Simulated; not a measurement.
Results of a calculation; reference values are marked as such.
Charge is removed step by step from the 6s down level of Pa3+, starting from [Xe] 4f14 5d10 5f2 6s(up 1, down 1) 6p6. Code: a radial shooting solver on a logarithmic mesh with Libxc functionals. Model: scalar-relativistic Kohn-Sham, SCAN, spin-polarised, spherical densities, finite nucleus; open shells are filled with parallel spins first (spin-orbit coupling, left out, can overturn this in heavy ions); meta-GGA in the generalised Kohn-Sham scheme; Fermi nuclear charge, rms radius 5.6995 fm.

removed (e)  E - E(0) (eV)  eigenvalue (eV)
0                    0.000          -68.145
0.125                8.614          -69.685
0.25                17.415          -71.232
0.375               26.412          -72.784
0.5                 35.602          -74.340
0.625               44.983          -75.897
0.75                54.567          -77.451
0.875               64.344          -79.002

The mean slope of the eigenvalue, de/dn, is 12.4 eV per electron.

Run times: 8 timed runs behind this took 0.32 to 0.33 s of wall time each (median 0.32 s), on one thread (processor not recorded).
